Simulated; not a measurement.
Values are calculated unless marked as measured or tabulated.
Task: The mean radii <r> (bohr) of the occupied orbitals of an atom or ion are listed with their occupations. Code: a radial shooting solver on a logarithmic mesh with Libxc functionals. Model: Dirac Kohn-Sham, LB94 model potential, spin-unpolarised, spherical densities, finite nucleus; Fermi nuclear charge, rms radius of each element as measured or else 0.836 A^(1/3) + 0.57 fm.

orbital  occ.      <r>
1s1/2       2  0.01527
2s1/2       2  0.06348
2p1/2       2  0.05183
2p3/2       4  0.06113
3s1/2       2   0.1650
3p1/2       2   0.1555
3p3/2       4   0.1723
3d3/2       4   0.1492
3d5/2       6   0.1543
4s1/2       2   0.3621
4p1/2       2   0.3616
4p3/2       4   0.3962
4d3/2       4   0.3962
4d5/2       6   0.4068
4f5/2       6   0.4026
4f7/2       8   0.4079
5s1/2       2   0.7334
5p1/2       2   0.7576
5p3/2       1   0.8140

Name the element and its charge. Open shells, if any, fill j = l - 1/2 first.

Result: Z = 85, astatine, charge +20: At20+ in [Kr] 4d10 4f14 5s2 5p3. The 1s radius gives Z: for a bare nucleus <r> = (2 gamma + 1)/(2Z) with gamma = sqrt(1 - (Z/c)^2), 0.01511 bohr for Z = 85, and screening makes it slightly larger (0.01527 here). The occupations add up to 65, and the charge is Z minus that.

Timing: the calculation behind this needed 0.25 s of wall time on one thread (processor not recorded).
